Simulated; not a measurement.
Reactions of `NB[Se][SiH3]`.

Calculated with an electronic-structure code (gas phase, PBE0-D4/def2-TZVP geometries, no zero-point term in ΔE). CCSD(T)/CBS is the MP2 limit (def2-TZVPP, def2-QZVPP) plus CCSD(T) − MP2 in def2-TZVPP, frozen cores. This one scheme is used for every species. For Se outer-core shells are correlated without core-valence functions, which leaves a few kJ/mol of doubt a bond. Scalar relativity is left out up to krypton. Each species was taken in one conformer, which may not be the lowest.

(1) Order these by ΔE at CCSD(T)/CBS, lowest first. (Best estimate.)
A. `NB[Se][SiH3]` + `C[SiH](N)N` → `C[Si](N)(N)[SiH3]` + `NB[SeH]`
B. `NB[Se][SiH3]` + `[AlH3]` → `[AlH2][Se][SiH3]` + `BN`
C. `NB[Se][SiH3]` + `NBS` → `[SiH3]NBS` + `NB[SeH]`
D. `NB[Se][SiH3]` + `N=CO` → `N=COBN` + `[SiH3][SeH]`
E. `NB[Se][SiH3]` + `N=CO` → `NB/N=C/O` + `[SiH3][SeH]`
F. `NB[Se][SiH3]` + H₂O → `NBO` + `[SiH3][SeH]`
G. `NB[Se][SiH3]` + `BCl` → `[SiH3][Se]BCl` + `BN`

Largest T1 diagnostic: 0.015, for `NB/N=C/O`.

Answers

(1) B (-0.81 eV), F (-0.52 eV), D (-0.42 eV), G (-0.17 eV), E (-0.05 eV), C (+0.17 eV), A (+0.70 eV).

Wall times of runs on species here: PBE0-D4/def2-TZVP vibrational analysis (14 runs), 0.8 s to 3 min each. They ran on 2 to 4 threads of Arm Neoverse V1 or Arm Neoverse V2 (where recorded). Some shared hosts; development build.
